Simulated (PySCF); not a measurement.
## Adding and removing an electron: BAt

PBE; B def2-SVPD, At def2-SVPD with ECP60; scalar-relativistic core potentials (PySCF 2.14). Neutral (UKS): singlet (closed shell), Re = 2.252 Å, ωe = 528 cm⁻¹, De = 3.72 eV, HOMO -6.08 eV, LUMO -3.33 eV.

BAt⁺ (UKS): doublet (σ ↑), Re = 2.074 Å, ωe = 712 cm⁻¹. The energies at the minima are -287.20092 hartree for BAt and -286.87553 for BAt⁺.

Task: Work out the adiabatic ionisation energy, without and with harmonic zero-point energies (1 hartree = 27.2114 eV, 1 eV = 8065.5 cm⁻¹), and the change of the bond length.

Result: At PBE: 0.32539 hartree = 8.854 eV between the minima; the zero-point term (712.0 − 528.0)/2 cm⁻¹ = +0.011 eV makes it 8.866 eV. Re changes by -17.8 pm against the neutral. Minus the HOMO energy is 6.08 eV, -2.77 eV from the value between the minima; self-interaction puts the Kohn–Sham level too high, less so with exact exchange. The electron leaves a σ orbital, and the shorter bond of the ion fits an antibonding orbital, or a change in how ionic the bond is.

BAt⁻ (UKS): doublet (π ↑), Re = 2.501 Å, ωe = 317 cm⁻¹. The energies at the minima are -287.20092 hartree for BAt and -287.22604 for BAt⁻.

Task: Work out the adiabatic electron affinity, without and with harmonic zero-point energies (1 hartree = 27.2114 eV, 1 eV = 8065.5 cm⁻¹), and the change of the bond length.

Result: At PBE: 0.02512 hartree = 0.684 eV between the minima; the zero-point term (528.0 − 317.0)/2 cm⁻¹ = +0.013 eV makes it 0.697 eV. Re changes by +24.9 pm against the neutral. The electron enters a π orbital, and the longer bond of the ion fits an antibonding orbital, or a change in how ionic the bond is.

These are scalar-relativistic numbers at best; spin–orbit coupling would shift them, the dissociation energy most. The highest Kohn–Sham level is positive in this anion. Much of that is self-interaction error, but it also means that the finite basis helps to hold the extra electron. States were picked by a PBE0 search and need not be the measured ground states.
